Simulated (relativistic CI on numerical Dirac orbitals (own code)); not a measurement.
# Energy levels of Bh24+

Calculated at this level of theory: Dirac-Coulomb-Breit CI, separate exchange-only KLI orbitals for each configuration, a model potential for QED, unscaled Slater integrals (own radial code, finite nucleus).

Configurations in the expansion (outside the closed core [Xe] 4f14 5d10): 5f3.6s2, 5f5, 5f4.6s, 5f3.6s.6p, 5f2.6s2.6p, 5f4.6p, 5f2.6s2.5g, 5f2.6s.6p2, 5f2.6s2.6d, 5f.6s2.6p.6d, 5f2.6s2.7s, 5f2.6s2.6f, 5f.6s2.6p2, 5f.6s.6p3, 6s2.6p3, 6s2.5g.6p2, 6s2.6p2.6d, 6s2.6p2.7s. Double excitations out of closed p, d and f shells are left out; levels of such configurations are missing from the list, as are those of other unlisted configurations, and high levels can miss mixing partners.

The lowest level is 5f3.6s2 4I°_9/2, with 67 % of that term; Hund's rules for 5f3.6s2 give 4I° with J = 9/2, in agreement.

| No. | Configuration | Term | J | E (cm⁻¹) | % | Next component (%) | Lifetime (s) |
| --- | --- | --- | --- | --- | --- | --- | --- |
| 1 | 5f3.6s2 | 4I° | 9/2 | 0.0 | 67 | 28 2H° |  |
| 2 | 5f3.6s2 | 4F° | 3/2 | 25750.6 | 40 | 39 2D° |  |
| 3 | 5f3.6s2 | 4I° | 11/2 | 38718.2 | 89 | 10 2H° | 5.35e-04 |
| 4 | 5f3.6s2 | 4G° | 5/2 | 41292.5 | 47 | 27 2F° | 1.13e-01 |
| 5 | 5f4.6s | 6I | 7/2 | 45914.1 | 63 | 29 4H | 3.38e-03 |
| 6 | 5f3.6s2 | 2G° | 9/2 | 53875.0 | 35 | 24 4I° | 7.38e-04 |
| 7 | 5f4.6s | 6I | 9/2 | 58245.2 | 48 | 22 4H | 4.02e-04 |
| 8 | 5f3.6s2 | 4I° | 13/2 | 59976.5 | 55 | 38 2K° | 4.24e-03 |
| 9 | 5f3.6s2 | 4S° | 3/2 | 62308.3 | 42 | 28 4F° | 1.23e-03 |
| 10 | 5f3.6s2 | 4F° | 5/2 | 62413.3 | 64 | 19 4G° | 1.08e-03 |
| 11 | 5f3.6s2 | 2G° | 7/2 | 64289.1 | 52 | 28 4F° | 1.70e-03 |
| 12 | 5f4.6s | 4F | 3/2 | 72522.5 | 37 | 20 6G |  |
| 13 | 5f3.6s2 | 2K° | 15/2 | 73836.3 | 44 | 28 2L° | 2.79e-02 |
| 14 | 5f3.6s2 | 4G° | 7/2 | 74366.9 | 63 | 23 4F° | 8.78e-04 |
| 15 | 5f4.6s | 4F | 5/2 | 76398.7 | 22 | 19 4D | 1.28e-05 |
| 16 | 5f4.6s | 6I | 11/2 | 82486.8 | 74 | 13 4H | 7.70e-04 |
| 17 | 5f3.6s2 | 4D° | 1/2 | 84127.8 | 56 | 43 2P° | 8.27e-04 |
| 18 | 5f3.6s2 | 4D° | 3/2 | 84527.4 | 44 | 33 2D° | 9.63e-04 |
| 19 | 5f3.6s2 | 4D° | 5/2 | 84619.8 | 39 | 34 2D° | 7.58e-04 |
| 20 | 5f3.6s2 | 2H° | 11/2 | 84646.5 | 41 | 37 2I° | 3.93e-03 |
| 21 | 5f4.6s | 6I | 9/2 | 89087.9 | 37 | 16 2H | 3.80e-05 |
| 22 | 5f3.6s2 | 4F° | 9/2 | 90047.8 | 30 | 26 2H° | 1.38e-03 |
| 23 | 5f3.6s2 | 2K° | 13/2 | 91783.6 | 50 | 44 4I° | 3.19e-04 |
| 24 | 5f4.6s | 6F | 1/2 | 93075.8 | 72 | 25 4D | 1.04e-04 |
| 25 | 5f4.6s | 6I | 13/2 | 96938.4 | 57 | 23 4K | 1.21e-03 |
| 26 | 5f4.6s | 4G | 7/2 | 97076.7 | 29 | 16 6I |  |
| 27 | 5f4.6s | 6F | 3/2 | 98990.8 | 40 | 30 6G | 2.54e-05 |
| 28 | 5f4.6s | 6G | 5/2 | 102147.1 | 43 | 25 4G | 1.86e-05 |
| 29 | 5f3.6s2 | 2H° | 9/2 | 103824.6 | 38 | 33 4G° | 2.88e-04 |
| 30 | 5f4.6s | 4K | 15/2 | 104921.7 | 34 | 31 6I | 6.94e-03 |
| 31 | 5f4.6s | 4I | 9/2 | 106297.4 | 44 | 14 4G | 7.12e-05 |
| 32 | 5f3.6s2 | 4F° | 7/2 | 106377.2 | 45 | 43 2G° | 3.27e-04 |
| 33 | 5f4.6s | 6F | 7/2 | 106455.6 | 40 | 23 4F | 4.36e-05 |
| 34 | 5f3.6s2 | 4I° | 15/2 | 106689.5 | 50 | 50 2L° | 6.60e-04 |
| 35 | 5f4.6s | 6S | 5/2 | 108305.5 | 35 | 28 4P | 1.45e-04 |
| 36 | 5f3.6s2 | 2H° | 11/2 | 108699.6 | 72 | 13 2I° | 5.43e-04 |
| 37 | 5f4.6s | 4K | 11/2 | 109361.0 | 50 | 28 4I | 9.03e-05 |
| 38 | 5f3.6s2 | 2D° | 3/2 | 110682.1 | 33 | 33 4S° | 2.28e-04 |
| 39 | 5f4.6s | 4K | 17/2 | 111840.0 | 33 | 20 2L | 2.09e-04 |
| 40 | 5f4.6s | 6D | 1/2 | 115141.1 | 44 | 42 4P | 1.36e-04 |
| 41 | 5f4.6s | 4L | 13/2 | 115702.1 | 45 | 19 2K | 1.78e-04 |
| 42 | 5f4.6s | 2G | 7/2 | 117658.4 | 30 | 24 6G | 1.42e-05 |
| 43 | 5f3.6s2 | 2D° | 5/2 | 118648.2 | 71 | 17 4F° | 3.36e-04 |
| 44 | 5f4.6s | 4M | 15/2 | 119178.6 | 40 | 28 2L | 7.10e-05 |
| 45 | 5f4.6s | 4F | 3/2 | 119514.3 | 35 | 34 2D | 9.60e-06 |
| 46 | 5f4.6s | 4G | 11/2 | 121562.0 | 28 | 20 6F | 1.37e-05 |
| 47 | 5f4.6s | 4G | 5/2 | 121642.2 | 41 | 21 4F | 9.96e-06 |
| 48 | 5f3.6s2 | 2H° | 9/2 | 122765.2 | 53 | 24 4G° | 4.22e-04 |
| 49 | 5f3.6s2 | 4D° | 7/2 | 123317.1 | 75 | 14 2F° | 2.76e-04 |
| 50 | 5f4.6s | 2F | 5/2 | 124395.6 | 27 | 26 4G | 2.87e-06 |
| 51 | 5f3.6s2 | 2P° | 1/2 | 125213.3 | 56 | 43 4D° | 8.91e-05 |
| 52 | 5f3.6s2 | 4G° | 11/2 | 125367.4 | 45 | 32 2I° | 6.68e-04 |
| 53 | 5f4.6s | 4F | 3/2 | 126882.9 | 19 | 17 4P | 2.75e-05 |
| 54 | 5f4.6s | 6F | 9/2 | 127141.4 | 39 | 25 6G | 1.32e-05 |
| 55 | 5f3.6s2 | 2I° | 13/2 | 129688.0 | 88 | 11 2K° | 5.17e-04 |
| 56 | 5f4.6s | 4I | 9/2 | 130439.6 | 32 | 19 2H |  |
| 57 | 5f3.6s2 | 2D° | 3/2 | 133568.8 | 47 | 36 4D° | 1.32e-04 |
| 58 | 5f3.6s2 | 2L° | 17/2 | 134135.1 | 99 | 1 5f5 2L° | 1.04e-03 |
| 59 | 5f4.6s | 2K | 13/2 | 134626.1 | 32 | 25 6I | 2.64e-05 |
| 60 | 5f4.6s | 6I | 15/2 | 137739.4 | 41 | 28 4L | 4.84e-05 |
| 61 | 5f4.6s | 6D | 3/2 | 138617.7 | 65 | 24 4P | 2.21e-05 |
| 62 | 5f4.6s | 4I | 11/2 | 138668.4 | 38 | 20 4K | 2.65e-05 |
| 63 | 5f3.6s2 | 2F° | 5/2 | 138916.3 | 49 | 31 4D° | 5.47e-05 |
| 64 | 5f5 | 4G° | 5/2 | 140567.5 | 35 | 30 6H° | 8.42e-06 |
| 65 | 5f4.6s | 6I | 17/2 | 141980.0 | 39 | 32 4M | 4.70e-05 |
| 66 | 5f4.6s | 4F | 7/2 | 143651.6 | 22 | 20 2G | 4.29e-06 |
| 67 | 5f4.6s | 6G | 9/2 | 143673.2 | 26 | 20 4F | 4.25e-06 |
| 68 | 5f4.6s | 6G | 11/2 | 143956.2 | 38 | 25 6F | 1.11e-05 |
| 69 | 5f4.6s | 6D | 7/2 | 145420.1 | 27 | 18 4F | 2.93e-06 |
| 70 | 5f4.6s | 6D | 5/2 | 145539.7 | 40 | 14 6S | 3.84e-06 |

Energies count from the lowest computed level; ° marks odd parity; lifetimes are radiative, by E1, M1, E2, M2, E3 decay to levels of this space only; some are left blank where a channel outside the calculation adds to the decay or the decay crosses a small, uncertain gap.

The mean weight of the leading LS term, summed over parents, in these 70 levels is 46 %, and that of the leading jj configuration (from the same eigenvectors) 81 %, so jj coupling describes them better and the LS labels are nominal.

At this charge transitions that keep the count of f electrons are usually good to a few per cent. Terms inside the open d or f shell come out 10 to 20 % too wide with unscaled integrals. Levels that differ in their count of f electrons can be misplaced by several ten thousand cm⁻¹, since the correlation energy of f electrons is missing or only estimated; rates across such gaps can be off by orders of magnitude.

LS names give the leading component of a level, which can be under half, so a name can repeat, a term be missing and a line seem to break the LS rules.

Timing: the calculation behind this needed 4 s of wall time on one thread of Arm Neoverse N1. The host was shared with other jobs.
